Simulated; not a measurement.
Reaction (substitution at a C–C bond): `CC1=NB1` + `NB(N)O` → `COB(N)N` + `B1C=N1`

Program: an electronic-structure code. Geometries: PBE0-D4/def2-TZVP. ΔE: electronic, gas phase. CCSD(T)/CBS is the MP2 limit (def2-TZVPP, def2-QZVPP) plus CCSD(T) − MP2 in def2-TZVPP, frozen cores. This one scheme is used for every species. Functionals use def2-TZVPP. HSE06 is defined as in plane-wave codes. One conformer a species, not always the lowest.

| level | ΔE (kcal/mol) |
| --- | --- |
| PBE-D4 | 21.6 |
| B97M-V | 21.2 |
| HSE06-D4 | 21.8 |
| B2PLYP | 20.9 |
| r2SCAN | 21.7 |
| HF/def2-TZVPP | 19.5 |
| MP2/def2-QZVPP | 22.5 |
| SCS-MP2/def2-QZVPP | 21.1 |

Q: What does CCSD(T)/CBS give? (Estimate.)

A: Computed: +21.0 kcal/mol. The listed levels differ from it by 0.6, 0.2, 0.8, -0.1, 0.7, -1.5, 1.5, 0.1 kcal/mol.

Q: What do rigid-rotor, harmonic-oscillator terms from PBE0-D4/def2-TZVP frequencies (298.15 K, 1 bar) make of the CCSD(T)/CBS value? (Estimate.)

A: The calculation gave: ΔZPE = +0.2 kcal/mol, ΔH = +21.0 kcal/mol, ΔS = -11 J/(mol·K), ΔG = +21.8 kcal/mol.

Largest T1 diagnostic among the species: 0.011.

Leaving LDA and LC-ωPBE aside and taking each functional with its dispersion term where it has one, the values, not all of them listed here, spread over 2.2 kcal/mol, from BLYP-D4 to PBE-QIDH. At CCSD(T), def2-SVP lies −2.0 kcal/mol from the extrapolated value and def2-TZVPP −0.6 kcal/mol. In def2-TZVPP, CCSD(T) changes the Hartree–Fock value by +0.9 kcal/mol (the triples alone add +0.0 kcal/mol) and MP2 changes it by +2.6 kcal/mol.

CCSD(T)/CBS has its own doubt, a few kJ/mol and more with outer-core shells, so smaller differences from it don't rank the levels.

Wall-clock times of runs on species here (5 to 12 atoms): BLYP-D4/def2-TZVPP single point (4 runs), 0.6 to 2 s each on 2 to 4 threads; CCSD(T)/def2-SVP single point (4 runs), 0.4 to 4.4 s each on 2 to 4 threads; PBE0-D4/def2-TZVP relaxation (4 runs), 6 to 37 s each on 2 to 4 threads; CCSD(T)/def2-QZVPP single point, 6 min on 2 threads. They ran on AMD EPYC 7B13 or Arm Neoverse V2 (where recorded). Some hosts were shared, and the program was a development build.
